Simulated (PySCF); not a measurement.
cis-RuMe2(CO)4, C₆H₆O₄Ru (singlet state).
Bonds: Ru1–C2, Ru1–C6, Ru1–C8, Ru1–C12, Ru1–C14, Ru1–C16, C6–O7, C12–O13, C14–O15, C16–O17. Hydrogens: H3, H4, H5 on C2; H9, H10, H11 on C8.

Computed by this run: PBE0-D3(BJ)/def2-SVP geometry optimisation, gas phase, def2 core potentials past Kr (PySCF); density fitting, grid level 1; the optimiser is geomeTRIC in internal coordinates, started from a GFN2-xTB structure with every atom displaced at random (about 0.03 Å).

Step 2: E = -17064.9073 eV
```
atom  x, y, z in Å  |  force x, y, z in eV/Å
Ru1    -0.3952   -0.0298   -0.3932   -0.625   1.210  -0.428
C2     -0.4709   -0.0430    1.7958    0.761  -0.020   0.091
H3     -1.3588   -0.5517    2.1901   -0.063   0.034   0.049
H4     -0.4114    0.9715    2.2147   -0.214   0.033  -0.033
H5      0.4254   -0.5607    2.1697   -0.049  -0.087   0.018
C6     -0.1628   -0.0032   -2.3202   -0.115  -0.292   0.014
O7      0.0625   -0.0093   -3.4377   -0.042   0.081   0.032
C8      1.7944    0.0281   -0.4461   -0.037  -0.199   0.637
H9      2.1887    0.6229   -1.2808    0.037  -0.048  -0.012
H10     2.2008   -0.9915   -0.4930    0.076   0.036  -0.178
H11     2.1469    0.4589    0.5017    0.047   0.078  -0.009
C12    -2.3303    0.0338   -0.2269    2.462  -0.274  -0.543
O13    -3.4406    0.0897   -0.0931   -2.497   0.151   0.344
C14    -0.1496    1.9001   -0.1811    0.312  -0.245   0.113
O15     0.1285    2.9809    0.0388   -0.189  -0.081  -0.074
C16    -0.2181   -1.8994   -0.1160    0.235  -0.641   0.065
O17    -0.0379   -2.9980    0.1377   -0.099   0.264  -0.088
```

Step 3: E = -17065.0208 eV
```
atom  x, y, z in Å  |  force x, y, z in eV/Å
Ru1    -0.4396   -0.0035   -0.4273    0.370  -0.001   0.077
C2     -0.3152   -0.0201    1.7659    0.066  -0.062  -0.079
H3     -1.1736   -0.5147    2.2319   -0.158  -0.035   0.041
H4     -0.2548    1.0006    2.1626   -0.027   0.058   0.060
H5      0.6004   -0.5483    2.0745   -0.076   0.030  -0.052
C6     -0.2649   -0.0189   -2.3615   -0.004   0.062   0.066
O7     -0.1053   -0.0230   -3.4903   -0.011  -0.024   0.022
C8      1.7584    0.0156   -0.2924    0.050   0.112  -0.139
H9      2.2264    0.6059   -1.1017   -0.103  -0.122   0.137
H10     2.1759   -1.0007   -0.3349   -0.032  -0.002  -0.053
H11     2.0499    0.4475    0.6762   -0.012   0.024  -0.068
C12    -2.3843    0.0193   -0.3449    0.956   0.085   0.066
O13    -3.5129    0.0658   -0.2547   -0.815  -0.023   0.022
C14    -0.1627    1.8917   -0.1864   -0.091   0.096  -0.041
O15     0.0861    2.9786    0.0444   -0.022  -0.113  -0.036
C16    -0.2402   -1.8978   -0.1692   -0.143  -0.138   0.006
O17    -0.0720   -2.9984    0.0681    0.053   0.053  -0.028
```

Task: Estimate the geometry and energy of step 4. (The exact step hangs on the optimiser's Hessian estimate; all steps are aligned on step 3, rigid shifts and turns removed.)

Result: E = -17065.0388 eV, largest force 0.573 eV/Å
```
atom  x, y, z in Å  |  force x, y, z in eV/Å
Ru1    -0.4175    0.0009   -0.4147    0.014   0.076   0.016
C2     -0.3575   -0.0294    1.7807    0.043   0.009  -0.029
H3     -1.2368   -0.5275    2.2135   -0.006   0.008  -0.011
H4     -0.3117    0.9883    2.1927   -0.017   0.002   0.001
H5      0.5455   -0.5614    2.1115   -0.003   0.003  -0.007
C6     -0.2370   -0.0078   -2.3447   -0.001  -0.007   0.018
O7     -0.0700   -0.0136   -3.4722   -0.021  -0.005  -0.003
C8      1.7738    0.0061   -0.3297    0.008   0.017   0.034
H9      2.2210    0.5892   -1.1497   -0.028  -0.034   0.044
H10     2.1778   -1.0146   -0.3860    0.017   0.013  -0.028
H11     2.0934    0.4389    0.6284    0.000   0.012  -0.007
C12    -2.3527    0.0376   -0.3060   -0.533   0.041   0.060
O13    -3.4920    0.0827   -0.2038    0.568  -0.046  -0.059
C14    -0.1706    1.9058   -0.1989    0.063  -0.077   0.041
O15     0.0637    2.9982    0.0144   -0.047   0.009  -0.034
C16    -0.2181   -1.8970   -0.1550   -0.066  -0.125   0.004
O17    -0.0399   -2.9967    0.0797    0.007   0.105  -0.038
```

The energy changes by -0.0179 eV. The first-order estimate −F·Δx gives -0.0458 eV and the mean of the old and new forces, exact on a quadratic surface, -0.0184 eV. The step makes an angle of 81° with the force vector and moves no atom by more than 0.067 Å.

The cost below is that of the whole optimisation. On an Arm Neoverse V2 with one thread, no GPU, on a shared host, this took 4.0 min wall and 0.95 GiB of memory at its peak.
